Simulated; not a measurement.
C2H6N2Si can be A, `C=N/C=N/[SiH3]`, or B, `C/N=C1\N[SiH2]1`.

Isolated molecules relaxed with PBE0-D4/def2-TZVP; ΔE leaves out vibrations. CCSD(T)/CBS is the MP2 limit (def2-TZVPP, def2-QZVPP) plus CCSD(T) − MP2 in def2-TZVPP, frozen cores. Double bonds are as drawn, so ΔE can hold a change between cis and trans. Functionals use def2-TZVPP. B3LYP here is the variant with VWN-RPA as its local correlation; programs differ in this. One conformer a species, not always the lowest.

A:

Z-matrix (Å, degrees):
```
Si
N 1 1.734
H 1 1.495 2 112.3
H 1 1.485 2 108.2 3 -120.6
H 1 1.484 2 108.9 3 121.0
C 2 1.261 1 123.9 3 -2.1
N 6 1.392 2 123.3 1 -175.4
H 6 1.100 2 124.7 1 0.4
C 7 1.260 6 119.3 2 -53.9
H 9 1.095 7 122.6 6 -3.2
H 9 1.089 7 119.2 6 176.7
```

B:

```xyz
11

C    -1.3491   -0.9116    1.1185
N    -0.0007   -1.1207    0.6341
C     0.4834   -0.2406   -0.1192
N     0.1079    0.9692   -0.6903
Si    1.7322    0.6125   -1.1372
H    -1.3327   -0.3852    2.0802
H    -1.9833   -0.3363    0.4292
H    -1.8252   -1.8789    1.2887
H    -0.6722    1.5804   -0.5086
H     2.8323    1.4018   -0.5341
H     2.0074    0.3094   -2.5612
```

Which is lower in electronic energy at CCSD(T)/CBS, and by how much? (Best estimate.)

The calculation gave: A, by 67.8 kJ/mol.

Give E(B) − E(A) in kJ/mol with B2PLYP, r2SCAN-D4, PBE0-D4, MP2/def2-TZVPP, HF/def2-TZVPP, B3LYP-D4, ωB97M-V. (An estimate is asked.)

The program gave: B2PLYP 71.3, r2SCAN-D4 53.2, PBE0-D4 47.7, MP2/def2-TZVPP 60.7, HF/def2-TZVPP 109.9, B3LYP-D4 71.6, ωB97M-V 63.2. None reverses the order clearly.

Largest T1 diagnostic: 0.015.

In def2-TZVPP, CCSD(T) changes the Hartree–Fock value by −36.3 kJ/mol (the triples alone add −2.8 kJ/mol) and MP2 changes it by −49.2 kJ/mol.

Wall-clock times of runs on species here (11 atoms): PBE0-D4/def2-TZVPP single point (2 runs), 2.6 s each; B3LYP-D4/def2-TZVPP single point (2 runs), 3.9 to 4.1 s each; r2SCAN-D4/def2-TZVPP single point (2 runs), 4.2 to 4.4 s each; MP2/def2-QZVPP single point (2 runs), 19 to 20 s each; PBE0-D4/def2-TZVP relaxation (2 runs), 39 to 60 s each; CCSD(T)/def2-TZVPP single point (2 runs), 2.1 to 2.2 min each. They ran on 4 threads of Arm Neoverse V1 or Arm Neoverse V2. The hosts were shared, and the program was a development build.
